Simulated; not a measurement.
Isolated molecules relaxed with PBE0-D4/def2-TZVP; ΔE leaves out vibrations. CCSD(T)/CBS adds triple-zeta CCSD(T) − MP2 to the extrapolated MP2 energy (def2 sets, frozen cores). This one scheme is used for every species. Functionals use def2-TZVPP. B3LYP here is the variant with VWN-RPA as its local correlation; programs differ in this. def2 core potentials past Kr. For Br, Sn outer-core shells are correlated without core-valence functions, which leaves a few kJ/mol of doubt a bond. Scalar relativity is left out up to krypton. One conformer a species, not always the lowest.

Consider the cleavage of the Sn–Al bond: `[CH3][AlH][SnH2][OH]` + HBr → `[OH][SnH2][Br]` + `[CH3][AlH2]`.

```json
{"level": "PBE0-D4", "ΔE (kJ/mol)": "-59.3"}
{"level": "ωB97M-V", "ΔE (kJ/mol)": "-68.2"}
{"level": "PBE", "ΔE (kJ/mol)": "-55.3"}
{"level": "B3LYP", "ΔE (kJ/mol)": "-65.9"}
{"level": "HF/def2-TZVPP", "ΔE (kJ/mol)": "-87.3"}
{"level": "MP2/def2-TZVPP", "ΔE (kJ/mol)": "-65.0"}
{"level": "HF/def2-QZVPP", "ΔE (kJ/mol)": "-88.7"}
{"level": "MP2/def2-QZVPP", "ΔE (kJ/mol)": "-68.5"}
```

(1) What does CCSD(T)/CBS give? (An estimate is asked.)

Largest T1 diagnostic among the species: 0.013.

## Answers

(1) The calculation gave: -65.3 kJ/mol. The listed levels differ from it by 6.0, -2.9, 10.0, -0.6, -22.0, 0.3, -23.4, -3.2 kJ/mol.

From PBE to PBE0 (25 % exact exchange), in def2-TZVPP and without D4, ΔE moves by −5.1 kJ/mol. In def2-TZVPP, CCSD(T) changes the Hartree–Fock value by +27.0 kJ/mol (the triples alone add +1.5 kJ/mol) and MP2 changes it by +22.2 kJ/mol.

CCSD(T)/CBS has its own doubt, a few kJ/mol and more with outer-core shells, so smaller differences from it don't rank the levels.

Wall-clock times of runs on species here (2 to 11 atoms): PBE0-D4/def2-TZVPP single point (4 runs), 0.5 to 3.3 s each on 2 to 4 threads; wB97M-V/def2-TZVPP single point (4 runs), 1.5 to 13 s each on 2 to 4 threads; PBE0-D4/def2-TZVP vibrational analysis (3 runs), 3.5 s to 1.7 min each on 2 threads; CCSD(T)/def2-QZVPP single point (2 runs), 6.5 s to 6.2 min each on 2 threads. They ran on AMD EPYC 7R13 or Arm Neoverse V1 (where recorded). Some hosts were shared, and the program was a development build.
